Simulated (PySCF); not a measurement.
C3H10FInO, singlet, at a GFN2-xTB geometry (such geometries of metal compounds can be far from the true shape) (all electrons, no relativity), with bond 14-11 at 1.8 times its length; CASSCF(6,6)/STO-3G (PySCF).

Input for PySCF:
```python
from pyscf import gto, scf, mcscf
import numpy

mol = gto.M(
    atom='''
In    0.028301   -0.196283    0.524145
F     0.686803    1.730902    0.289915
C     1.864905   -1.427424    0.795928
H     2.686421   -0.737116    0.962167
H     2.029687   -1.991501   -0.117213
H     1.764264   -2.102900    1.639945
C    -2.192964   -0.072466    0.736261
H    -2.458367    0.979115    0.676934
H    -2.505702   -0.479980    1.693238
H    -2.662604   -0.626734   -0.071419
C    -0.752930    0.604764   -2.749693
O     0.298327    0.163161   -1.908854
H    -1.419720    1.297372   -2.229008
H    -1.767710   -0.982440   -3.295541
H    -0.344008    1.092835   -3.639063
H     0.758064    0.951135   -1.579123
''',
    basis='sto-3g',
    charge=0,
    spin=0,
    verbose=4,
)

mf = scf.RHF(mol)
mf.kernel()
mc = mcscf.CASSCF(mf, 6, 6)
mc.fix_spin_(ss=0.0)
mc.kernel()
occ = numpy.linalg.eigvalsh(mc.fcisolver.make_rdm1(mc.ci, mc.ncas, mc.nelecas))[::-1]
ss = mc.fcisolver.spin_square(mc.ci, mc.ncas, mc.nelecas)[0]
print('natural occupations', occ.round(4), ' <S^2>', round(ss, 4))
```

Question: Predict the main parts of the log of this PySCF run.

Answer: 
```
PySCF version 2.14.0

[INPUT] verbose = 4
[INPUT] num. atoms = 16
[INPUT] num. electrons = 94
[INPUT] charge = 0
[INPUT] spin (= nelec alpha-beta = 2S) = 0
[INPUT] symmetry False subgroup None
[INPUT] Mole.unit = angstrom
[INPUT] Symbol           X                Y                Z      unit          X                Y                Z       unit  Magmom
[...]
nuclear repulsion = 629.630360523494
number of shells = 36
number of NR pGTOs = 186
number of NR cGTOs = 62
basis = sto-3g
ecp = {}

******** <class 'pyscf.scf.hf.RHF'> ********
method = RHF
initial guess = minao
damping factor = 0
level_shift factor = 0
DIIS = <class 'pyscf.scf.diis.CDIIS'>
diis_start_cycle = 1
diis_space = 8
diis_damp = 0
SCF conv_tol = 1e-09
SCF conv_tol_grad = None
SCF max_cycles = 50
direct_scf = True
direct_scf_tol = 1e-13
Set gradient conv threshold to 3.16228e-05
Initial guess from minao.
init E= -5956.77656141987
[...]
cycle= 1 E= -5972.37463231918  delta_E= -15.6  |g|= 0.615  |ddm|= 4.36
[...]
cycle= 2 E= -5972.57614267796  delta_E= -0.202  |g|= 0.166  |ddm|=  1.3
[...]
cycle= 3 E= -5972.58863992639  delta_E= -0.0125  |g|= 0.0563  |ddm|= 0.314
[...]
cycle= 4 E= -5972.59042168055  delta_E= -0.00178  |g|= 0.0152  |ddm|= 0.117
[...]
cycle= 5 E= -5972.5905956707  delta_E= -0.000174  |g|= 0.00472  |ddm|= 0.0399
[...]
cycle= 6 E= -5972.59061552697  delta_E= -1.99e-05  |g|= 0.00123  |ddm|= 0.0142
[...]
cycle= 7 E= -5972.59061722831  delta_E= -1.7e-06  |g|= 0.000252  |ddm|= 0.00468
[...]
cycle= 8 E= -5972.59061729718  delta_E= -6.89e-08  |g|= 5.83e-05  |ddm|= 0.000928
[...]
cycle= 9 E= -5972.59061730081  delta_E= -3.63e-09  |g|= 1.12e-05  |ddm|= 0.000214
[...]
cycle= 10 E= -5972.59061730095  delta_E= -1.36e-10  |g|= 2.91e-06  |ddm|= 3.6e-05
[...]
Extra cycle  E= -5972.59061730094  delta_E= 6.37e-12  |g|= 1.3e-06  |ddm|= 6.5e-06
converged SCF energy = -5972.59061730094

******** <class 'pyscf.mcscf.mc1step.CASSCF'> ********
CAS (3e+3e, 6o), ncore = 44, nvir = 12
max_cycle_macro = 50
max_cycle_micro = 4
conv_tol = 1e-07
conv_tol_grad = None
orbital rotation max_stepsize = 0.02
orbital rotation threshold for CI restart = 0.01
augmented hessian ah_max_cycle = 30
augmented hessian ah_conv_tol = 1e-12
augmented hessian ah_linear dependence = 1e-14
augmented hessian ah_level shift = 1e-08
augmented hessian ah_start_tol = 2.5
augmented hessian ah_start_cycle = 3
augmented hessian ah_grad_trust_region = 3
kf_trust_region = 3
kf_interval = 4
ci_response_space = 4
ci_grad_trust_region = 3
[...]
CASCI E = -5972.59597108771  S^2 = 0.0000000
[...]
macro iter  40 ( 21 JK    4 micro), CASSCF E = -5972.70604081380  dE = -1.31165334e-05  S^2 = 0.0000000
               |grad[o]|=0.00279  |grad[c]|=0.0146  |ddm|=0.0119  |maxRot[o]|=0.00229
macro iter  41 ( 21 JK    4 micro), CASSCF E = -5972.70603648902  dE =  4.32478555e-06  S^2 = 0.0000000
               |grad[o]|=0.00269  |grad[c]|=0.0169  |ddm|=0.0146  |maxRot[o]|=0.0015
macro iter  42 ( 21 JK    4 micro), CASSCF E = -5972.70630169141  dE = -2.65202389e-04  S^2 = 0.0000000
               |grad[o]|=0.00271  |grad[c]|=0.0136  |ddm|=0.0117  |maxRot[o]|=0.0444
macro iter  43 ( 11 JK    3 micro), CASSCF E = -5972.70661179006  dE = -3.10098653e-04  S^2 = 0.0000000
               |grad[o]|=0.00235  |grad[c]|=0.0141  |ddm|=0.0138  |maxRot[o]|=0.0684
macro iter  44 ( 21 JK    4 micro), CASSCF E = -5972.70660050723  dE =  1.12828257e-05  S^2 = 0.0000000
               |grad[o]|=0.00169  |grad[c]|=0.0105  |ddm|=0.0102  |maxRot[o]|=0.00461
macro iter  45 ( 15 JK    4 micro), CASSCF E = -5972.70673539564  dE = -1.34888404e-04  S^2 = 0.0000000
               |grad[o]|=0.00166  |grad[c]|=0.00602  |ddm|=0.00574  |maxRot[o]|=0.0413
macro iter  46 ( 21 JK    4 micro), CASSCF E = -5972.70672986918  dE =  5.52646270e-06  S^2 = 0.0000000
               |grad[o]|=0.00116  |grad[c]|=0.00452  |ddm|=0.00424  |maxRot[o]|=0.00233
macro iter  47 ( 21 JK    4 micro), CASSCF E = -5972.70678425833  dE = -5.43891501e-05  S^2 = 0.0000000
               |grad[o]|=0.00117  |grad[c]|=0.00376  |ddm|=0.0037  |maxRot[o]|=0.0224
macro iter  48 ( 20 JK    4 micro), CASSCF E = -5972.70679733950  dE = -1.30811732e-05  S^2 = 0.0000000
               |grad[o]|=0.000832  |grad[c]|=0.00466  |ddm|=0.00481  |maxRot[o]|=0.00748
macro iter  49 ( 16 JK    4 micro), CASSCF E = -5972.70681394593  dE = -1.66064310e-05  S^2 = 0.0000000
               |grad[o]|=0.000711  |grad[c]|=0.00205  |ddm|=0.00191  |maxRot[o]|=0.0123
macro iter  50 (  4 JK    1 micro), CASSCF E = -5972.70683471974  dE = -2.07738058e-05  S^2 = 0.0000000
               |grad[o]|=0.000573  |grad[c]|=0.0033  |ddm|=0.00347  |maxRot[o]|=0.0308
1-step CASSCF not converged,  50 macro (992 JK 194 micro) steps
CASSCF canonicalization
Density matrix diagonal elements [1.72102636 1.97463394 1.9569856  0.2833534  0.03196307 0.03203764]
CASSCF energy = -5972.70683471974
CASCI E = -5972.70683471974  E(CI) = -8.13859430162120  S^2 = 0.0000000
natural occupations [1.9871 1.956  1.7167 0.2834 0.0444 0.0125]  <S^2> 0.0
```

The run did not converge; its last values are not results.
